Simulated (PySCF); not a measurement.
PySCF input (M06-L/def2-TZVPD):

```python
from pyscf import gto, scf, dft

mol = gto.M(
    atom='''
    Ga   -0.00000000   -0.00000000   -0.40510264
    F     0.00000000    0.00000000    1.39535353
    ''',
    basis='def2-tzvpd',
    charge=0,
    spin=0,
    verbose=4,
)

mf = dft.RKS(mol, xc='m06l').density_fit(auxbasis='def2-universal-jkfit')
mf.grids.level = 4
mf.conv_tol = 1e-9
mf.max_cycle = 100
mf.max_memory = 1500
mf.kernel()
if not mf.converged:
    mf = mf.newton()
    mf.kernel(mf.make_rdm1())
mf.analyze()
```

Output:

```
PySCF version 2.14.0

[INPUT] verbose = 4
[INPUT] num. atoms = 2
[INPUT] num. electrons = 40
[INPUT] charge = 0
[INPUT] spin (= nelec alpha-beta = 2S) = 0
[INPUT] symmetry False subgroup None
[INPUT] Mole.unit = angstrom
[INPUT] Symbol           X                Y                Z      unit          X                Y                Z       unit  Magmom
[INPUT]  1 Ga     0.000000000000   0.000000000000  -0.405102640000 AA    0.000000000000   0.000000000000  -0.765533041938 Bohr   0.0
[INPUT]  2 F      0.000000000000   0.000000000000   1.395353530000 AA    0.000000000000   0.000000000000   2.636836018645 Bohr   0.0

nuclear repulsion = 82.0016861874955
number of shells = 32
number of NR pGTOs = 161
number of NR cGTOs = 94
basis = def2-tzvpd
ecp = {}

******** <class 'pyscf.df.df_jk.DFRKS'> ********
method = DFRKS
initial guess = minao
damping factor = 0
level_shift factor = 0
DIIS = <class 'pyscf.scf.diis.CDIIS'>
diis_start_cycle = 1
diis_space = 8
diis_damp = 0
SCF conv_tol = 1e-09
SCF conv_tol_grad = None
SCF max_cycles = 100
direct_scf = False
XC library pyscf.dft.libxc version 7.1.2
    S. Lehtola, C. Steigemann, M. J. T. Oliveira, and M. A. L. Marques,  SoftwareX 7, 1–5 (2018)
XC functionals = m06l
    Y. Zhao and D. G. Truhlar,  J. Chem. Phys. 125, 194101 (2006)
    Y. Zhao and D. G. Truhlar,  J. Chem. Phys. 125, 194101 (2006)
    Y. Zhao and D. G. Truhlar,  Theor. Chem. Acc. 120, 215 (2008)
radial grids:
    Treutler-Ahlrichs [JCP 102, 346 (1995); DOI:10.1063/1.469408] (M4) radial grids

becke partition: Becke, JCP 88, 2547 (1988); DOI:10.1063/1.454033
pruning grids: <function nwchem_prune>
grids dens level: 4
symmetrized grids: False
atomic radii adjust function: <function treutler_atomic_radii_adjust>
small_rho_cutoff = 0
Set gradient conv threshold to 3.16228e-05
Initial guess from minao.
tot grids = 59216
init E= -2024.14988599776
  HOMO = -0.256425919681071  LUMO = -0.0639672376417278  gap/eV = 5.23707
cycle= 1 E= -2024.60158999174  delta_E= -0.452  |g|= 0.949  |ddm|= 1.25
  HOMO = -0.150120366558388  LUMO = -0.0505809269448601  gap/eV = 2.70861
cycle= 2 E= -2021.40844532136  delta_E= 3.19  |g|= 4.02  |ddm|= 2.15
  HOMO = -0.257987014791297  LUMO = -0.0708902615427288  gap/eV = 5.09116
cycle= 3 E= -2024.70444563443  delta_E= -3.3  |g|= 0.487  |ddm|= 1.85
  HOMO = -0.242785196337617  LUMO = -0.0670554671115278  gap/eV = 4.78185
cycle= 4 E= -2024.71943120425  delta_E= -0.015  |g|= 0.271  |ddm|= 0.392
  HOMO = -0.252155505682055  LUMO = -0.0707761492464717  gap/eV = 4.93558
cycle= 5 E= -2024.72809561065  delta_E= -0.00866  |g|= 0.0533  |ddm|= 0.111
  HOMO = -0.2503414187101  LUMO = -0.0680160571691843  gap/eV = 4.96133
cycle= 6 E= -2024.72871276996  delta_E= -0.000617  |g|= 0.00906  |ddm|= 0.0441
  HOMO = -0.250867004663007  LUMO = -0.0678053568626741  gap/eV = 4.98136
cycle= 7 E= -2024.72872800961  delta_E= -1.52e-05  |g|= 0.00158  |ddm|= 0.0113
  HOMO = -0.250960562178165  LUMO = -0.0678177367235894  gap/eV = 4.98357
cycle= 8 E= -2024.72872877443  delta_E= -7.65e-07  |g|= 0.000637  |ddm|= 0.00487
  HOMO = -0.250877310286739  LUMO = -0.0677265148627024  gap/eV = 4.98379
cycle= 9 E= -2024.72872886056  delta_E= -8.61e-08  |g|= 0.000155  |ddm|= 0.00145
  HOMO = -0.250853591374032  LUMO = -0.0676997913732704  gap/eV = 4.98387
cycle= 10 E= -2024.72872886531  delta_E= -4.75e-09  |g|= 1.96e-05  |ddm|= 0.000375
  HOMO = -0.250854659020526  LUMO = -0.0676999654038097  gap/eV = 4.98389
cycle= 11 E= -2024.72872886539  delta_E= -7.78e-11  |g|= 2.52e-06  |ddm|= 4.54e-05
  HOMO = -0.25085410702205  LUMO = -0.0676995754066937  gap/eV = 4.98389
Extra cycle  E= -2024.7287288654  delta_E= -5.91e-12  |g|= 4.1e-06  |ddm|= 7.16e-06
converged SCF energy = -2024.7287288654
**** SCF Summaries ****
Total Energy =                       -2024.728728865396988
Nuclear Repulsion Energy =              82.001686187495480
One-electron Energy =                -2988.366065791078654
Two-electron Energy =                  881.635650738185973
Two-electron Coulomb Energy =          967.155600099972389
DFT Exchange-Correlation Energy =      -85.519949361786402
HOMO-LUMO gap [eV] =                     4.983888661097760
**** MO energy ****
MO #1   energy= -371.898992421959  occ= 2
MO #2   energy= -45.8002015677749  occ= 2
MO #3   energy= -40.4556756581634  occ= 2
MO #4   energy= -40.4556756581633  occ= 2
MO #5   energy= -40.4528299605755  occ= 2
MO #6   energy= -24.4286708000829  occ= 2
MO #7   energy= -5.49068554404051  occ= 2
MO #8   energy= -3.72909133572178  occ= 2
MO #9   energy= -3.72909133572173  occ= 2
MO #10  energy= -3.72108858614703  occ= 2
MO #11  energy= -1.08444312637421  occ= 2
MO #12  energy= -0.752306376878179 occ= 2
MO #13  energy= -0.752306282826016 occ= 2
MO #14  energy= -0.746904924480828 occ= 2
MO #15  energy= -0.746904924480818 occ= 2
MO #16  energy= -0.74259336996151  occ= 2
MO #17  energy= -0.39319349919284  occ= 2
MO #18  energy= -0.322334602636347 occ= 2
MO #19  energy= -0.322334602636247 occ= 2
MO #20  energy= -0.25085410702205  occ= 2
MO #21  energy= -0.0676995754066937 occ= 0
MO #22  energy= -0.0676995754066436 occ= 0
MO #23  energy= 0.012810688538308  occ= 0
MO #24  energy= 0.0307035623265049 occ= 0
MO #25  energy= 0.0821324108136911 occ= 0
MO #26  energy= 0.0821324156857419 occ= 0
MO #27  energy= 0.0860125796955263 occ= 0
MO #28  energy= 0.0915226046674216 occ= 0
MO #29  energy= 0.0915226046674941 occ= 0
MO #30  energy= 0.130310680651915  occ= 0
MO #31  energy= 0.149321331567228  occ= 0
MO #32  energy= 0.149321331567298  occ= 0
MO #33  energy= 0.263327907348691  occ= 0
MO #34  energy= 0.263327985629028  occ= 0
MO #35  energy= 0.27071081108829   occ= 0
MO #36  energy= 0.28914590746712   occ= 0
MO #37  energy= 0.289145907467175  occ= 0
MO #38  energy= 0.304014199169617  occ= 0
MO #39  energy= 0.304014199169632  occ= 0
MO #40  energy= 0.305568541447979  occ= 0
MO #41  energy= 0.353039217203726  occ= 0
MO #42  energy= 0.471710441058906  occ= 0
MO #43  energy= 0.525880008760223  occ= 0
MO #44  energy= 0.525882639283102  occ= 0
MO #45  energy= 0.66784276096582   occ= 0
MO #46  energy= 0.667842760965835  occ= 0
MO #47  energy= 0.683971186541035  occ= 0
MO #48  energy= 0.781465751555261  occ= 0
MO #49  energy= 0.781465751555272  occ= 0
MO #50  energy= 0.919398209080292  occ= 0
MO #51  energy= 0.919398896873965  occ= 0
MO #52  energy= 0.933271599518487  occ= 0
MO #53  energy= 0.933271599518522  occ= 0
MO #54  energy= 0.95293659946022   occ= 0
MO #55  energy= 0.952936599460275  occ= 0
MO #56  energy= 0.965590061551294  occ= 0
MO #57  energy= 1.02932903272815   occ= 0
MO #58  energy= 1.04507113210518   occ= 0
MO #59  energy= 1.04507267558813   occ= 0
MO #60  energy= 1.16260751721334   occ= 0
MO #61  energy= 1.24251413520476   occ= 0
MO #62  energy= 1.24251413520488   occ= 0
MO #63  energy= 1.35865912962584   occ= 0
MO #64  energy= 2.26436785200784   occ= 0
MO #65  energy= 2.29109663443319   occ= 0
MO #66  energy= 2.29114678908751   occ= 0
MO #67  energy= 2.37544879194463   occ= 0
MO #68  energy= 2.3754487919447    occ= 0
MO #69  energy= 2.37765389698711   occ= 0
MO #70  energy= 2.37766047857954   occ= 0
MO #71  energy= 2.45517642236563   occ= 0
MO #72  energy= 2.45517642236573   occ= 0
MO #73  energy= 2.73971328697112   occ= 0
MO #74  energy= 3.26743299325268   occ= 0
MO #75  energy= 3.2674329932527    occ= 0
MO #76  energy= 3.47737271025559   occ= 0
MO #77  energy= 3.47737271025563   occ= 0
MO #78  energy= 3.60051325356044   occ= 0
MO #79  energy= 3.81324225796038   occ= 0
MO #80  energy= 4.25071321365745   occ= 0
MO #81  energy= 5.09657479258922   occ= 0
MO #82  energy= 7.07998802780949   occ= 0
MO #83  energy= 7.07998802780958   occ= 0
MO #84  energy= 7.08498668590774   occ= 0
MO #85  energy= 7.08510767781743   occ= 0
MO #86  energy= 7.16638036405932   occ= 0
MO #87  energy= 7.16638036405934   occ= 0
MO #88  energy= 7.24102070619148   occ= 0
MO #89  energy= 8.64661941522605   occ= 0
MO #90  energy= 8.64686489979415   occ= 0
MO #91  energy= 8.73850027241611   occ= 0
MO #92  energy= 8.73850027241613   occ= 0
MO #93  energy= 9.0630148411663    occ= 0
MO #94  energy= 57.2647811287276   occ= 0
 ** Mulliken pop on meta-lowdin orthogonal AOs  **
 ** Mulliken pop  **
pop of  0 Ga 1s           1.99998
pop of  0 Ga 2s           1.99971
pop of  0 Ga 3s           1.99884
pop of  0 Ga 4s           1.88671
pop of  0 Ga 5s           0.00796
pop of  0 Ga 6s           0.00042
pop of  0 Ga 7s           0.00039
pop of  0 Ga 2px          1.99996
pop of  0 Ga 2py          1.99996
pop of  0 Ga 2pz          1.99996
pop of  0 Ga 3px          1.99991
pop of  0 Ga 3py          1.99991
pop of  0 Ga 3pz          1.99992
pop of  0 Ga 4px          0.09120
pop of  0 Ga 4py          0.09120
pop of  0 Ga 4pz          0.37450
pop of  0 Ga 5px          0.00167
pop of  0 Ga 5py          0.00167
pop of  0 Ga 5pz          0.00653
pop of  0 Ga 6px          0.00015
pop of  0 Ga 6py          0.00015
pop of  0 Ga 6pz          0.00009
pop of  0 Ga 3dxy         1.99910
pop of  0 Ga 3dyz         1.99924
pop of  0 Ga 3dz^2        1.99770
pop of  0 Ga 3dxz         1.99924
pop of  0 Ga 3dx2-y2      1.99910
pop of  0 Ga 4dxy         0.00044
pop of  0 Ga 4dyz         0.00213
pop of  0 Ga 4dz^2        0.00250
pop of  0 Ga 4dxz         0.00213
pop of  0 Ga 4dx2-y2      0.00044
pop of  0 Ga 5dxy         0.00037
pop of  0 Ga 5dyz         0.00157
pop of  0 Ga 5dz^2        0.00109
pop of  0 Ga 5dxz         0.00157
pop of  0 Ga 5dx2-y2      0.00037
pop of  0 Ga 6dxy         0.00000
pop of  0 Ga 6dyz         0.00008
pop of  0 Ga 6dz^2        0.00015
pop of  0 Ga 6dxz         0.00008
pop of  0 Ga 6dx2-y2      0.00000
pop of  0 Ga 7dxy         0.00007
pop of  0 Ga 7dyz         0.00008
pop of  0 Ga 7dz^2        0.00009
pop of  0 Ga 7dxz         0.00008
pop of  0 Ga 7dx2-y2      0.00007
pop of  0 Ga 4f-3         0.00000
pop of  0 Ga 4f-2         0.00000
pop of  0 Ga 4f-1         0.00086
pop of  0 Ga 4f+0         0.00024
pop of  0 Ga 4f+1         0.00086
pop of  0 Ga 4f+2         0.00000
pop of  0 Ga 4f+3         0.00000
pop of  1 F 1s            1.99998
pop of  1 F 2s            1.88630
pop of  1 F 3s            0.00166
pop of  1 F 4s            0.00070
pop of  1 F 5s            0.00098
pop of  1 F 6s            0.00069
pop of  1 F 2px           1.89745
pop of  1 F 2py           1.89745
pop of  1 F 2pz           1.82514
pop of  1 F 3px           0.00169
pop of  1 F 3py           0.00169
pop of  1 F 3pz           0.00250
pop of  1 F 4px           0.00104
pop of  1 F 4py           0.00104
pop of  1 F 4pz           0.00095
pop of  1 F 5px           0.00120
pop of  1 F 5py           0.00120
pop of  1 F 5pz           0.00053
pop of  1 F 3dxy          0.00000
pop of  1 F 3dyz          0.00107
pop of  1 F 3dz^2         0.00226
pop of  1 F 3dxz          0.00107
pop of  1 F 3dx2-y2       0.00000
pop of  1 F 4dxy          0.00001
pop of  1 F 4dyz          0.00051
pop of  1 F 4dz^2         0.00114
pop of  1 F 4dxz          0.00051
pop of  1 F 4dx2-y2       0.00001
pop of  1 F 5dxy          0.00001
pop of  1 F 5dyz          0.00017
pop of  1 F 5dz^2         0.00036
pop of  1 F 5dxz          0.00017
pop of  1 F 5dx2-y2       0.00001
pop of  1 F 4f-3          0.00000
pop of  1 F 4f-2          0.00000
pop of  1 F 4f-1          0.00001
pop of  1 F 4f+0          0.00005
pop of  1 F 4f+1          0.00001
pop of  1 F 4f+2          0.00000
pop of  1 F 4f+3          0.00000
 ** Mulliken atomic charges  **
charge of    0Ga =      0.52957
charge of    1F =     -0.52957
Dipole moment(X, Y, Z, Debye): -0.00000,  0.00000, -2.29328
```
